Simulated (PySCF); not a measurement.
Checking a proposed structure

A compound C7H10N2 gives the data below (simulated from a calculation) and was assigned the structure `CN(C)c1ccncc1`.

13C{1H} NMR (computed): δ 148.4 (C), 143.8 (CH), 138.0 (CH), 129.7 (CH), 120.6 (CH), 40.9 (CH3, 2C).

1H NMR (400 MHz, computed): δ 8.19 (d, 1H), 8.05 (s, 1H), 7.10 (m, 1H), 6.67 (d, 1H), 2.90 (s, 6H).

[PySCF 2.14: GIAO wB97X-D/pcSseg-1 shieldings; structure optimised with PBE0-D3(BJ)/def2-SVP; non-relativistic; fast rotation and ring inversion assumed for equivalent nuclei; one computed conformer; gas phase]

Chemical shifts δ = σref − σ; TMS for 1H (σref 31.38), 13C (σref 184.54), all at this level.

Task: Compare with the shifts computed for the proposed structure, pairing carbons in order of shift.

Result: Structure with atom numbers: `[CH3:1][N:2]([CH3:3])[c:4]1[cH:5][cH:6][n:7][cH:8][cH:9]1`; H(Xn) means a hydrogen on atom n.

```
atom  computed for proposal  given list  difference
  C4                  158.0       148.4        +9.6
  C6                  157.5       143.8       +13.7
  C8                  157.5       138.0       +19.5
  C5                  109.6       129.7       -20.1
  C9                  109.6       120.6       -11.0
  C1                   41.0        40.9        +0.1
  C3                   41.0        40.9        +0.1
```

The rms difference is 13.0 ppm and the largest -20.1 ppm at C5 (aromatic CH). The proposal also would give 4 carbon signals, not 6. The proposal doesn't fit.

Task: Which isomer fits?

Result: SMILES CN(C)c1cccnc1.

- Carbon types of the structure: 1 × C, 4 × CH, 2 × CH3, which accounts for all hydrogens.
- δC 148.4: aromatic carbon bearing nitrogen; the electronegative substituent deshields the carbon that carries it.
- δC 143.8, 138.0: aromatic CH next to a ring nitrogen.
- δC 129.7, 120.6: aromatic CH.
- δH 7.10, 6.67: hydrogen on an aromatic CH.

This is the structure that produced the data.

Shifts are as computed. Against solution values, carbons near 30 ppm lie about +1 ppm off and those near 130 ppm about +6 ppm. Of 1211 compounds with measured shifts, 218 miss one by over three times the rms of a fit or turn the order of signals round; such compounds aren't used in these exercises. No couplings were computed; multiplicities are counted from neighbouring protons, with m where these are inequivalent, close in shift, in a saturated or five-membered ring or joined by F or P, and br s for small geminal =CH2 splittings.

Cost: of two timed runs behind this (wB97X-D/pcSseg-1 NMR shielding; inputs of 19 atoms), the shorter took 40 s of wall time and the longer 47 s, on one thread (processor not recorded).
